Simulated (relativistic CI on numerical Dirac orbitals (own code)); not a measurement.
Slater and spin-orbit integrals, Bk⁸⁵⁺

These numbers are calculated, not measured: Dirac-Coulomb-Breit CI, orbitals from a KLI potential per configuration, model QED (radiative potential, 1s self-energy scaled to tabulated hydrogen-like ionisation energies), unscaled Slater integrals (own radial code, finite nucleus).

Slater integrals F^k, G^k are unscaled and averaged over j, outside the closed core [Ne]; ζ comes from projecting the Hamiltonian with its Breit term on Σ l·s of the shell.

- 3s.3p: G^1(3s,3p) = 968130, ζ(3p) = 7.5276e+06 cm⁻¹; <r>(3s) = 0.1263, <r^2>(3s) = 0.01838, <r>(3p) = 0.1275, <r^2>(3p) = 0.01901 (bohr units).
- 3p2: F^2(3p,3p) = 747170, ζ(3p) = 7.5287e+06 cm⁻¹; <r>(3p) = 0.1276, <r^2>(3p) = 0.01902 (bohr units).
- 3s.3d: G^2(3s,3d) = 641670, ζ(3d) = 930440 cm⁻¹; <r>(3s) = 0.1263, <r^2>(3s) = 0.01838, <r>(3d) = 0.1151, <r^2>(3d) = 0.01526 (bohr units).

Averages of the first 10 configurations, taken without configuration mixing, which lowers the lowest level and can move excited configurations by several eV; other configurations of the list can lie among them:

| Configuration | Parity | States | Average energy above the lowest level (eV) |
| --- | --- | --- | --- |
| 3s2 | even | 1 | 4.5 |
| 3s.3p | odd | 12 | 1175.2 |
| 3p2 | even | 15 | 2379.9 |
| 3s.3d | even | 20 | 2102.4 |
| 3d2 | even | 45 | 4217.5 |
| 3p.3d | odd | 60 | 3292.3 |
| 3p.4s | odd | 12 | 7545.0 |
| 3s.4s | even | 4 | 6349.5 |
| 3d.4s | even | 20 | 8455.3 |
| 3s.4p | odd | 12 | 6838.7 |

Cost: the run behind this took 0.79 s (wall time) on one thread (processor not recorded).
